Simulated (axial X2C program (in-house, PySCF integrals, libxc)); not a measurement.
Working with the constants of AtC

A bond curve at the PBE0 level, with spin–orbit coupling, was computed with an in-house relativistic program for diatomic molecules (basis At dyall-cv3z [12s14p10d5f1g], C dyall-v3z [7s6p2d1f] (cores contracted in-house)) for the state Ω = 1/2 (⟨Sz⟩ = -0.49, ⟨Lz⟩ = 0.99 at PBE0). Its fit gives Re = 2.1396 Å, ωe = 578.2 cm⁻¹, ωexe = 2.98 cm⁻¹ and αe = 2.351e-03 cm⁻¹; the masses are 209.9871 and 12.0000 u. Two-component means X2C with spin–orbit coupling and atomic mean-field Coulomb and Gaunt terms.

Find the reduced mass, Be and the force constant.

From the PBE0 values: μ = 11.3513 u. Be = 16.8576/(μ Re²) = 0.3244 cm⁻¹. k = 5.8918×10⁻⁷ μ ωe² = 2.24 mdyn/Å.

A Morse curve ties αe to the other constants (Pekeris). How well does that hold?

αe(Morse) = 6Be²/ωe × (√(ωexe/Be) − 1) = 2.218e-03 cm⁻¹; the PBE0 curve gives 2.351e-03 cm⁻¹, a ratio of 0.94.

Estimate the centrifugal constant by the Kratzer relation.

D = 4Be³/ωe² = 4.08e-07 cm⁻¹.

Where do the fundamental and the first overtone lie?

ν(1←0) = ωe − 2ωexe = 572.2 cm⁻¹; ν(2←0) = 2ωe − 6ωexe = 1138.5 cm⁻¹.

The dipole moment p changes by 2.99 D/Å at Re. What harmonic infrared intensity follows?

I = 42.256 × (dp/dR)²/μ = 33 km/mol.

One determinant describes the state; a PBE0 search over occupations chose it and may have missed a lower one. Density functionals use the spin component along the axis (collinear). The functionals have no current-density term, which raises determinants with orbital currents, atoms included. Other states lie close and PBE0, whose exact exchange favours high spin, may order them wrongly; the determinant shown need not be the ground state. The nearest other 2c determinant of the search, Ω = 3/2, lies 0.38 eV up at the distance of the search.

Run time: the calculation behind this (2 atoms in its input) took 7.3 s of wall time on one thread of AMD EPYC 9B45 (Zen 5). The host was shared, so the time is rough.
